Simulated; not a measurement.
The gradient vanishes at this geometry of [ScH2]+ (point group D∞h).

```xyz
3

Sc     0.0000     0.0000     0.0000
H      0.0000     0.0000     1.8072
H      0.0000     0.0000    -1.8072
```
Charge +1, spin multiplicity 1.

### Question
A frequency calculation with frozen-core MP2/def2-TZVP, restricted follows. What does it show?

### Answer
Saddle of order 2, 873i, 873i cm⁻¹. Harmonic wavenumbers (cm⁻¹): 873i, 873i, 1612, 1825. The lowest imaginary mode moves mainly H2, H3. Stepping along it and relaxing lowers the energy by 21.5 kcal/mol: the bonds are kept, in a shape that is bent, 108° (that point against this one: H–Sc 1.73 against 1.81 Å; sorted bond angles differing by up to 72°), and the point group is then C2v (minimum). Frozen core orbitals: 5, fewer than the noble-gas cores hold.
